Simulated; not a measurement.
The numbers below are computed, except where a source is named.
The tin ion Sn4+, configuration [Kr] 4d10. Level of theory: scalar-relativistic Kohn-Sham, r2SCAN, spin-polarised, spherical densities, finite nucleus; meta-GGA in the generalised Kohn-Sham scheme; Fermi nuclear charge, rms radius 4.6519 fm (a radial shooting solver on a logarithmic mesh with Libxc functionals).

Unscreened Slater integrals over Kohn-Sham orbitals (eV). They are taken over the spin-up orbitals.

integral    value
F0(4d,4d)  23.074
F2(4d,4d)  11.669
F4(4d,4d)  7.7067
F0(4d,4p)  25.058
F2(4d,4p)  12.658
G1(4d,4p)  16.069
G3(4d,4p)  9.9076
F0(4d,4s)  25.801
G2(4d,4s)  12.102
F0(4p,4p)  27.652
F2(4p,4p)  14.547
F0(4p,4s)  28.661
G1(4p,4s)  19.523
F0(4s,4s)  29.807

The calculation behind this took 0.18 s of wall time on one thread (processor not recorded).
